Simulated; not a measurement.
A set of 12 reactions (redistribution), with CCSD(T)/CBS values in kJ/mol:

| reaction | ΔE |
| --- | --- |
| `C[CH2][Sn][F]` + `BB(C)OC` → `C[O][Sn][F]` + `BB(C)CC` | 12.6 |
| `CB(S)CCl` + `CO[SiH](O)[SiH3]` → `COB(C)S` + `O[SiH]([SiH3])CCl` | -10.2 |
| `FC[S][AlH2]` + `C[B](F)[AlH2]` → `FC[S][AlH][F]` + `C[BH][AlH2]` | -56.2 |
| `C[CH2][SbH][SiH3]` + `C[O][Sn][NH2]` → `C[O][SbH][SiH3]` + `C[CH2][Sn][NH2]` | 86.8 |
| `[OH][In]([OH])[Br]` + `[Cl][GaH][Br]` → `[OH][InH][OH]` + `[Cl][Ga]([Br])[Br]` | 8.8 |
| `C[O][In]([F])[F]` + `[F][Ta]([F])([F])([Cl])[Cl]` → `C[O][In]([F])[Cl]` + `[F][Ta]([F])([F])([F])[Cl]` | -85.4 |
| `[CH3][AlH][GeH2][CH3]` + `CCB[SeH]` → `CC[BH][AlH][CH3]` + `[CH3][GeH2][SeH]` | 94.5 |
| `N=C[SiH2]N` + `CC(C)[SiH]` → `N=C[SiH3]` + `CC(C)[Si]N` | -73.0 |
| `[SeH][SiH2][SeH]` + `C[SiH2]C(F)S` → `C[SiH2][SiH2][SeH]` + `FC(S)[SeH]` | 103.1 |
| `C=C[SiH2]O[SiH2]F` + `[SiH3][AsH2]` → `F[SiH2]O[SiH3]` + `C=C[SiH2][AsH2]` | 4.9 |
| `[CH3][SnH]([OH])[F]` + `O[SiH2]S[SiH2]Cl` → `[CH3][SnH2][F]` + `O[SiH](O)S[SiH2]Cl` | -73.9 |
| `[CH3][SnH]([OH])[F]` + `OB(O)[SiH2]F` → `[OH][SnH]([F])[F]` + `C[SiH2]B(O)O` | 70.4 |

Isolated molecules relaxed with PBE0-D4/def2-TZVP; ΔE leaves out vibrations. CCSD(T)/CBS adds triple-zeta CCSD(T) − MP2 to the extrapolated MP2 energy (def2 sets, frozen cores). This one scheme is used for every species. Functionals use def2-TZVPP. B3LYP here is the variant with VWN-RPA as its local correlation; programs differ in this. Elements past krypton have def2 core potentials. For As, Br, Ga, Ge, In, Sb, Se, Sn, Ta outer-core shells are correlated without core-valence functions, which leaves a few kJ/mol of doubt a bond. Scalar relativity is left out up to krypton. One conformer a species, not always the lowest. Close contacts that the SMILES don't draw, and that count in the energies: Al···F 2.00 Å in `FC[S][AlH2]`; Al···F 1.96 Å in `FC[S][AlH][F]`.

Task: Give the mean, mean absolute and largest difference (level minus CCSD(T)/CBS, kJ/mol) for: PBE-D4, r2SCAN-D4, B3LYP-D4, ωB97X-V, B3LYP, HF/def2-TZVPP, MP2/def2-TZVPP, SCS-MP2/def2-TZVPP, CCSD/def2-TZVPP, CCSD(T)/def2-TZVPP, HF/def2-QZVPP, SCS-MP2/def2-QZVPP, MP2/CBS(def2), CCSD/CBS(def2). (Best estimate.)

Result: The calculation gave: 
```csv
level,mean,mean absolute,largest
PBE-D4,-1.3,5.8,-14.5
r2SCAN-D4,-1.6,3.9,-10.7
B3LYP-D4,-1.5,3.0,7.3
ωB97X-V,-1.9,4.0,8.4
B3LYP,-1.3,2.7,7.3
HF/def2-TZVPP,-2.0,8.2,-18.3
MP2/def2-TZVPP,0.9,3.0,-6.5
SCS-MP2/def2-TZVPP,-0.1,2.1,5.0
CCSD/def2-TZVPP,-0.8,3.7,8.7
CCSD(T)/def2-TZVPP,-0.4,2.9,7.7
HF/def2-QZVPP,-2.3,7.9,-18.6
SCS-MP2/def2-QZVPP,-0.1,1.6,-3.4
MP2/CBS(def2),1.3,3.3,6.5
CCSD/CBS(def2),-0.4,1.6,-4.2
```

The largest T1 diagnostic in the set is 0.018, for `[F][Ta]([F])([F])([F])[Cl]` (customary mark 0.02).

CCSD(T)/CBS is a level of theory with its own doubt, and the functionals carry their triple-zeta basis error, so these figures describe this set and don't rank the functionals.

Wall times of runs on species here (4 to 15 atoms): PBE-D4/def2-TZVPP single point (47 runs), 1 to 9.5 s each on 2 to 4 threads, plus one NVIDIA H100 GPU for one of the runs; B3LYP-D4/def2-TZVPP single point (47 runs), 1.3 to 22 s each on 2 to 4 threads, plus one NVIDIA H100 GPU for one of the runs; wB97X-V/def2-TZVPP single point (47 runs), 2.8 to 27 s each on 2 to 4 threads, plus one NVIDIA H100 GPU for one of the runs; CCSD(T)/def2-QZVPP single point (4 runs), 6.5 s to 3.9 min each on one NVIDIA H100 GPU, with 2 to 3 threads; PBE0-D4/def2-TZVP relaxation (47 runs), 5.5 s to 2.2 min each on 2 to 4 threads, plus one NVIDIA H100 GPU for 5 of the runs; PBE0-D4/def2-TZVP vibrational analysis (35 runs), 18 s to 4.3 min each on 2 to 4 threads, plus one NVIDIA H100 GPU for 3 of the runs. They ran on various AMD EPYC, Arm Neoverse and Intel Xeon processors (where recorded). Some hosts and some GPUs were shared, and the program was a development build.
